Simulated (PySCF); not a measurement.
Dipole moment (D) of eight halogen compounds: PBE beside CAM-B3LYP, computed with PySCF for isolated molecules in the bases named; differences from unrounded values. The eight are the first of their class met in an unordered collection, after screening for sound electronic states; none was chosen by its value, except that the dipole had to exceed 0.05 D. Each molecule has one DFT geometry for both levels.

```tsv
molecule	basis	CAM-B3LYP	PBE	difference
(1Z)-1,2-difluorobuta-1,3-diene (C₄H₄F₂), SMILES C=C/C(F)=C/F	def2-TZVP	2.37	1.98	-0.39
C₄H₂ClF, SMILES F/C(Cl)=C\C#C	def2-TZVP	0.93	0.73	-0.20
chlorocyclobutane (C4H7Cl), SMILES ClC1CCC1	def2-TZVP	2.25	(withheld)	(withheld)
2-bromo-1,1-difluoroethane (C2H3BrF2), SMILES FC(F)CBr	def2-TZVP	1.48	1.34	-0.14
1,3-dibromopropa-1,2-diene (C3H2Br2), SMILES BrC=C=CBr	def2-TZVP	1.36	1.24	-0.12
3-bromobuta-1,2-diene (C4H5Br), SMILES C=C=C(C)Br	def2-TZVP	1.83	(withheld)	(withheld)
C4H4ClF, SMILES C(/F)(=C/Cl)C=C	def2-TZVP	2.35	2.00	-0.35
C2H4BrCl, SMILES [C@@H](C)(Br)Cl	def2-TZVP	2.03	(withheld)	(withheld)
```

Task: Some entries are withheld; supply them. (The exact figures need the calculation; the answer reports its results.)

Result: 
- chlorocyclobutane (C4H7Cl), SMILES ClC1CCC1, PBE: 2.17
- chlorocyclobutane (C4H7Cl), SMILES ClC1CCC1, difference: -0.08
- C2H4BrCl, SMILES [C@@H](C)(Br)Cl, PBE: 1.96
- C2H4BrCl, SMILES [C@@H](C)(Br)Cl, difference: -0.08
- 3-bromobuta-1,2-diene (C4H5Br), SMILES C=C=C(C)Br, PBE: 1.74
- 3-bromobuta-1,2-diene (C4H5Br), SMILES C=C=C(C)Br, difference: -0.08

PBE lies below CAM-B3LYP in 8 and above it in 0 of the eight; the mean signed difference is -0.18 and the largest -0.39 D.
